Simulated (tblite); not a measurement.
Compound: C3H10AlNS.
Geometry (GFN2-xTB, Å), atoms numbered from 1 in this order:
```xyz
16
C3H10AlNS angstrom
C     -0.8023    1.6429   -0.0005
S     -1.1966    0.2328   -1.0747
C     -1.8081   -0.9464    0.1562
Al     1.0572   -0.8341   -1.0245
C      1.6995   -0.5326    0.8718
N      2.5671    0.4023    0.9487
H     -1.7163    1.9859    0.4748
H     -0.0611    1.3606    0.7440
H     -0.4044    2.4240   -0.6407
H     -2.5559   -0.4584    0.7737
H     -0.9814   -1.3194    0.7653
H     -2.2583   -1.7677   -0.3932
H      1.6920    0.1931   -2.0201
H      0.4814   -2.2156   -1.4740
H      1.5738   -1.0503    1.8325
H      2.7060    0.8918    0.0494
```

Calculated harmonic vibrations of the isolated species, GFN2-xTB (tblite), most abundant isotopes, no scaling. This tight-binding method is rough: wavenumbers can miss measured ones by several per cent, in bad cases by 10 to 20. Modes of hydrogen on aluminium can be 10 to 20 % off. One conformer, not necessarily the lowest.

Harmonic wavenumbers (cm⁻¹): 46.8, 58.0, 99.1, 114.8, 131.2, 148.6, 158.4, 194.0, 250.9, 267.3, 405.7, 471.7, 508.8, 570.7, 659.3, 712.2, 739.8, 742.6, 887.7, 924.0, 957.6, 1000.7, 1125.6, 1152.0, 1312.4, 1317.2, 1382.8, 1418.5, 1430.1, 1434.8, 1441.3, 1618.9, 1685.3, 1707.4, 2857.9, 2943.1, 3004.4, 3039.1, 3039.7, 3053.9, 3057.5, 3075.2.

A = 3128, B = 1414, C = 1272 MHz; mass 119.035 u (most abundant isotopes); point group C1, symmetry number 1.

**Question.** What is the zero-point energy?

**Answer.** Half the sum of the wavenumbers: 25574 cm⁻¹ = 73.12 kcal/mol.

**Question.** What is S at 298.15 K and 1 bar for an ideal gas of classical rigid rotors and harmonic oscillators?

**Answer.** Translation 40.26, rotation 28.44, vibration 34.57: S = 103.3 cal/(mol K).

**Question.** And Cp and H(298.15 K) − H(0)?

**Answer.** Cp = 38.35 cal/(mol K), of which vibrations give 30.40 (their classical limit is 42 R = 83.5); H(298.15 K) − H(0) = 7.54 kcal/mol without the zero-point energy, 5.17 from vibrations.

**Question.** What must be added to the electronic energy to get the Gibbs energy at 298.15 K and 1 bar?

**Answer.** ZPE + [H(298.15 K) − H(0)] − T·S = 73.12 + 7.54 − 30.79 = 49.87 kcal/mol.

**Question.** Which modes carry the vibrational entropy at 298.15 K?

**Answer.** 46.8 cm⁻¹: 4.95; 58.0 cm⁻¹: 4.52; 99.1 cm⁻¹: 3.47; 114.8 cm⁻¹: 3.19; 131.2 cm⁻¹: 2.93; 148.6 cm⁻¹: 2.69 cal/(mol K); the other 36 give 12.82 together.

**Question.** Blend soft modes into free rotors: weight 1/[1 + (100 cm⁻¹/ν̃)⁴] for the oscillator and the rest for a rotor with moment μB/(μ + B), μ = h/(8π²ν), B = 10⁻⁴⁴ kg m². What vibrational entropy results?

**Answer.** 31.66 cal/(mol K) in place of 34.57, which changes −T·S at 298.15 K by +0.87 kcal/mol.

Hindered rotation and anharmonicity are outside this model. Other conformers, if any are populated, would add a mixing term that is left out. The structure is chiral; the term R ln 2 for an equal mix with its mirror image is left out.

Hardware: one thread of an Arm Neoverse V1, no GPU, shared host with 32 logical CPUs at a one-minute load of 8.4. Cost: 0.52 s wall. The figure is for the frequency step alone.
